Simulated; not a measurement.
Question: Sg, configuration [Rn] 5f14 6d4 7s2 (the NIST ground configuration). All-electron calculation, scalar-relativistic Kohn-Sham, PBEsol, spin-unpolarised, spherical densities, finite nucleus; Fermi nuclear charge, rms radius 5.97 fm (estimated from 0.836 A^(1/3) + 0.57 fm); hard spherical wall at 4 bohr. Program: a radial shooting solver on a logarithmic mesh with Libxc functionals. Some entries of the table are withheld. Estimate them.

orbital,occ.,eigenvalue (eV),<r> (bohr)
1s,2,-165640.4,0.01087
2s,2,-32825.89,0.04560
2p,6,-25590.28,0.04466
3s,2,-8646.704,0.1184
3p,6,-6698.341,0.1263
3d,10,-5370.803,0.1159
4s,2,-2378.410,0.2531
4p,6,-1746.173,0.2797
4d,10,-1240.404,0.2887
4f,14,(1),0.2762
5s,2,-570.1226,0.5058
5p,6,-363.2460,0.5794
5d,10,-184.5343,0.6617
6s,2,(2),1.084
6p,6,(3),1.386
5f,14,-21.2086,0.8671
7s,2,(4),2.347
6d,4,(5),1.981
7p,0,15.9405,2.503
6f,0,28.4573,(6)
7d,0,37.8707,2.390

Answer: 
(1) 4f eigenvalue (eV): -749.1895
(2) 6s eigenvalue (eV): -82.2317
(3) 6p eigenvalue (eV): -32.5240
(4) 7s eigenvalue (eV): 2.3874
(5) 6d eigenvalue (eV): 4.1171
(6) 6f <r> (bohr): 2.520

The calculation behind this took 0.19 s of wall time on one thread (processor not recorded).
